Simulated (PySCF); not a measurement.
Predicted microwave data (B3LYP/def2-SVPD in PySCF (dipole) on a GFN2-xTB geometry, gas phase) for one isomer of C4H8O2SSi:

- Rotational constants: A = 1735, B = 927.6, C = 619.7 MHz
- Dipole components: |μa| = 1.79 D, |μb| = 3.38 D, |μc| = 0.16 D
- Inertial defect: -20.53 u·Å²
- κ: -0.45

Question: Which structure is it? (One computed conformer of each.)
A. `[O:1]=[CH:2][C@@H:3]1[CH2:4][S:5][C@H:6]1[O:7][SiH3:8]` with O1–C2–C3–C4 -6°, S5–C6–O7–Si8 -72°, C2–C3–C4–S5 -132°, C3–C4–S5–C6 10°, C4–S5–C6–O7 -129°, C2–C3–C6–S5 135°
B. `[CH2:1]=[CH:2][CH2:3][O:4][C:5](=[S:6])[O:7][SiH3:8]` with C1–C2–C3–O4 -133°, C2–C3–O4–C5 -175°, C3–O4–C5–S6 1°, O4–C5–O7–Si8 -1°

Answer: B. It is C=CCOC(=S)O[SiH3], an asymmetric top, point group C1. The candidates at the same level (rigid rotor, commonest isotopes):

| SMILES | A (MHz) | B (MHz) | C (MHz) | μa (D) | μb (D) | μc (D) | Δ (u·Å²) | point group | rotor |
| --- | --- | --- | --- | --- | --- | --- | --- | --- | --- |
| C=CCOC(=S)O[SiH3] | 1735 | 927.6 | 619.7 | 1.79 | 3.38 | 0.16 | -20.53 | C1 | asymmetric top |
| O=C[C@@H]1CS[C@H]1O[SiH3] | 2386 | 889.2 | 688.4 | 1.97 | 0.90 | 0.82 | -46.00 | C1 | asymmetric top |

`O=C[C@@H]1CS[C@H]1O[SiH3]` has A 38 % too high. No structure here is proved a minimum.

Of two timed runs behind this (TDDFT B3LYP/def2-SVPD; inputs of 16 atoms), the shorter took 51 s of wall time and the longer 56 s, on one thread of Arm Neoverse V2. The hosts were shared with other jobs.
